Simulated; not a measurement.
Ru3+, 41 electrons, occupied as [Ar] 3d10 4s2 4p5.5 4d5 5p0.5 (fractional occupations, a model configuration). All-electron calculation, scalar-relativistic Kohn-Sham, exchange-only B88, spin-polarised, spherical densities, point nucleus; open shells are filled with parallel spins first (spin-orbit coupling, left out, can overturn this in heavy ions). Program: a radial shooting solver on a logarithmic mesh with Libxc functionals.

Normalised radial functions P(r) = r R(r), r in bohr:

```
   r/bohr * 4d up, o 4d down, + 5p up (the largest magnitude, 0.901, reaches the edge; | marks zero, & curves that meet)
 0.002014                             &
 0.002687                             &
 0.003555                             &
 0.004741                             &
 0.006323                             &
 0.008367                             &
  0.01116                             &+
  0.01488                             &+
  0.01969                             &+
  0.02627                             & +
  0.03475                             |& +
  0.04635                             |&  +
  0.06182                             | & +
   0.0818                             |   &
   0.1091                             |  +  &
   0.1455                             +         &
   0.1925                          +  |            &
   0.2568                       +     |             &
   0.3398                       +     |         o*
   0.4532                            +| &
   0.6044                   &         |     +
   0.7997        &                    |          +
    1.067  &                          |       +
    1.411   *o                     +  |
    1.882           &  +              |
    2.511        +          &         |
    3.322            +            &   |
     4.43                    +       &|
    5.909                          +  &
    7.819                             &
```

4d up: eigenvalue -41.119 eV, 1 radial node at r = 0.482 bohr, <r> = 1.40 bohr, 90 % of the charge inside 2.16 bohr. 4d down (empty): eigenvalue -35.504 eV, 1 radial node at r = 0.480 bohr, <r> = 1.42 bohr, 90 % of the charge inside 2.21 bohr. 5p up: eigenvalue -23.627 eV, 3 radial nodes at r = 0.150, 0.473, 1.32 bohr, <r> = 2.85 bohr, 90 % of the charge inside 4.10 bohr.

Timing: the calculation behind this needed 0.29 s of wall time on one thread (processor not recorded).
